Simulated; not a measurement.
Gas-phase electronic energies from the program, PBE0-D4/def2-TZVP geometries. CCSD(T)/CBS adds triple-zeta CCSD(T) − MP2 to the extrapolated MP2 energy (def2 sets, frozen cores). DFT in def2-TZVPP. HSE06 is defined as in plane-wave codes. One conformer a species, not always the lowest.

`C=C[SiH]([SiH3])Cl` + `C=C(N)S` → `C=CNC(=C)S` + `[SiH3][SiH2]Cl`  (substitution at a C–Si bond)

```json
{"level": "PBE-D4", "ΔE (kJ/mol)": "29.2", "difference from CCSD(T)/CBS": "-15.4"}
{"level": "r2SCAN-D4", "ΔE (kJ/mol)": "33.1", "difference from CCSD(T)/CBS": "-11.5"}
{"level": "CAM-B3LYP-D4", "ΔE (kJ/mol)": "33.8", "difference from CCSD(T)/CBS": "-10.8"}
{"level": "revPBE", "ΔE (kJ/mol)": "32.3", "difference from CCSD(T)/CBS": "-12.3"}
{"level": "r2SCANh", "ΔE (kJ/mol)": "34.0", "difference from CCSD(T)/CBS": "-10.6"}
{"level": "HSE06", "ΔE (kJ/mol)": "32.1", "difference from CCSD(T)/CBS": "-12.5"}
{"level": "CCSD/def2-SVP", "ΔE (kJ/mol)": "25.1", "difference from CCSD(T)/CBS": "-19.5"}
{"level": "CCSD(T)/def2-SVP", "ΔE (kJ/mol)": "23.2", "difference from CCSD(T)/CBS": "-21.4"}
{"level": "MP2/def2-QZVPP", "ΔE (kJ/mol)": "43.4", "difference from CCSD(T)/CBS": "-1.2"}
{"level": "HF/CBS(def2)", "ΔE (kJ/mol)": "43.4", "difference from CCSD(T)/CBS": "-1.2"}
{"level": "CCSD(T)/CBS", "ΔE (kJ/mol)": "44.6", "difference from CCSD(T)/CBS": "0"}
```

Largest T1 diagnostic among the species: 0.013.

At CCSD(T), def2-SVP lies −21.4 kJ/mol from the extrapolated value and def2-TZVPP −2.5 kJ/mol. Leaving LDA and LC-ωPBE aside and taking each functional with its dispersion term where it has one, the values, not all of them listed here, spread over 11.4 kJ/mol, from PBE-D4 to ωB97M-V. LDA lies −12.9 kJ/mol from PBE without D4. From PBE to PBE0 (25 % exact exchange), in def2-TZVPP and without D4, ΔE moves by +3.7 kJ/mol.

CCSD(T)/CBS has its own doubt, a few kJ/mol and more with outer-core shells, so smaller differences from it don't rank the levels.

Wall-clock times of runs on species here (8 to 13 atoms): PBE-D4/def2-TZVPP single point (4 runs), 2 to 2.8 s each; LC-wPBE/def2-TZVPP single point (3 runs), 2 to 2.9 s each; r2SCAN-D4/def2-TZVPP single point (4 runs), 3.1 to 5.5 s each; B97M-V/def2-TZVPP single point (4 runs), 4.8 to 9.5 s each; PBE0-D4/def2-TZVP relaxation (4 runs), 17 to 31 s each; PBE0-D4/def2-TZVP vibrational analysis (4 runs), 69 s to 2.4 min each. They ran on 2 to 4 threads of various Arm Neoverse and Intel Xeon processors (where recorded). Some hosts were shared with other jobs. The program was a development build.
